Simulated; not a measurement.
Reactions of C₂H₇GeNO (`[CH3][GeH2][N]=CO`).

Gas-phase electronic energies from the program, PBE0-D4/def2-TZVP geometries. CCSD(T)/CBS is the MP2 limit (def2-TZVPP, def2-QZVPP) plus CCSD(T) − MP2 in def2-TZVPP, frozen cores. This one scheme is used for every species, atoms too. Double bonds are as drawn, so ΔE can hold a change between cis and trans. Functionals use def2-TZVPP. Open shells (•) are unrestricted, without spin–orbit coupling. Spin–orbit coupling would lower the free atoms: a little for C, O; clearly for Ge. def2 core potentials past Kr. Bonds to Br, Ge, I are less sure, by a few kJ/mol each and by 10 to 20 or more in all where they break to atoms, as the def2 sets lack core-valence functions. Scalar relativity is left out up to krypton. One conformer a species, not always the lowest.

| reaction | MP2/CBS(def2) (kJ/mol) | ωB97M-V (kJ/mol) | CCSD/CBS(def2) (kJ/mol) |
| --- | --- | --- | --- |
| `[CH3][GeH2]/[N]=C\O` + CH₃OH → `C[O][GeH2][CH3]` + `N=CO` | -29 | -34 | -33 |
| `[CH3][GeH2]/[N]=C\O` → `C[N](C)[Ge][OH]` | -85 | -81 | -82 |
| `[CH3][GeH2]/[N]=C\O` → `C[C](=N)[GeH2][OH]` | -7 | -3 | -9 |
| `[CH3][GeH2]/[N]=C\O` + ethane → `C[CH2][GeH2][CH3]` + `N=CO` | 19 | 17 | 16 |
| `[CH3][GeH2]/[N]=C\O` + `[SiH3]I` → `[CH3][GeH2][I]` + `O/C=N/[SiH3]` | -56 | -60 | -57 |
| `[CH3][GeH2]/[N]=C\O` + H₂S → `[CH3][GeH2][SH]` + `N=CO` | -49 | -52 | -50 |
| `[CH3][GeH2]/[N]=C\O` + `[AlH2][CH2]CBr` → `[CH3][GeH2][CH2]Br` + `O/C=N/[CH2][AlH2]` | 53 | 49 | 50 |
| `[CH3][GeH2]/[N]=C\O` → 2 C• + Ge• + 7 H• + N• + O• | 4423 | 4359 | 4286 |
| `[CH3][GeH2]/[N]=C\O` → `[CH3][GeH]` + `N=CO` | 181 | 154 | 158 |
| `[CH3][GeH2]/[N]=C\O` + `BO` → `B[O][GeH2][CH3]` + `N=CO` | -28 | -34 | -33 |

Task: Give the CCSD(T)/CBS values in the same order. (An estimate is asked.)

Result: the program gave: -31, -81, -8, 17, -54, -48, 51, 4362, 164, -31 kJ/mol.

Largest T1 diagnostic: 0.014, for `C[N](C)[Ge][OH]`.

Wall times of runs on species here (3 to 14 atoms): PBE0-D4/def2-TZVPP single point (19 runs), 0.25 to 7.5 s each on 2 to 4 threads; wB97M-V/def2-TZVPP single point (19 runs), 0.7 to 23 s each on 2 to 4 threads; CCSD(T)/def2-TZVPP single point (19 runs), 0.3 s to 6.6 min each on 2 to 4 threads, plus one NVIDIA H100 GPU for 2 of the runs; PBE0-D4/def2-TZVP vibrational analysis (13 runs), 2.9 s to 3 min each on 2 to 4 threads. They ran on various AMD EPYC, Arm Neoverse and Intel Xeon processors (where recorded). Some hosts and some GPUs were shared with other jobs. The program was a development build.
